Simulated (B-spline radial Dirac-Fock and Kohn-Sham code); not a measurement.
Electron momentum distribution of Rn⁹⁺: Compton profiles

System: Rn⁹⁺ in the configuration [Xe] 4f14 5d9.

Model: the impulse approximation on configuration-average Dirac-Fock orbitals. Program: a B-spline atomic structure program. pz is in atomic units of momentum; subshell profiles are per electron, for a selection of subshells; open shells are spread over both j values by their weights.

| pz | J total | J 1s1/2 | J 2p1/2 | J 5d3/2 | J 5d5/2 |
| --- | --- | --- | --- | --- | --- |
| 1.5 | 5.534 | 0.00823 | 0.0142 | 0.155 | 0.158 |
| 2 | 4.895 | 0.00822 | 0.0142 | 0.131 | 0.131 |
| 2.7 | 3.939 | 0.00822 | 0.0142 | 0.0825 | 0.0797 |
| 3.7 | 3.002 | 0.00820 | 0.0142 | 0.0286 | 0.0260 |
| 4.9 | 2.432 | 0.00817 | 0.0142 | 0.00773 | 0.00726 |
| 6.7 | 1.799 | 0.00812 | 0.0142 | 0.00570 | 0.00577 |
| 9 | 1.168 | 0.00802 | 0.0140 | 0.00348 | 0.00325 |
| 12 | 0.7182 | 0.00786 | 0.0137 | 0.000910 | 0.000804 |
| 16 | 0.4283 | 0.00759 | 0.0128 | 0.000365 | 0.000372 |
| 22 | 0.2233 | 0.00707 | 0.0108 | 0.000307 | 0.000300 |
| 30 | 0.1083 | 0.00625 | 0.00763 | 0.000125 | 0.000113 |

Question: What is the peak value J(0), and which subshell contributes most to it?

Answer: J(0) = 6.267. The 5d5/2 subshell gives the largest part, 15 %.

Mean momentum ⟨p⟩ by subshell (a.u.): 1s1/2 98.3, 2s1/2 35.0, 2p1/2 45.7, 2p3/2 38.2, 3s1/2 17.5, 3p1/2 20.9, 3p3/2 18.6, 3d3/2 22.4, 3d5/2 21.7, 4s1/2 9.24, 4p1/2 10.4, 4p3/2 9.46, 4d3/2 10.6, 4d5/2 10.3, 4f5/2 11.0, 4f7/2 10.9, 5s1/2 4.35, 5p1/2 4.67, 5p3/2 4.27, 5d3/2 4.31, 5d5/2 4.18.

Values without a named source are computed, but for edge energies of neutral atoms, which are taken from tables.
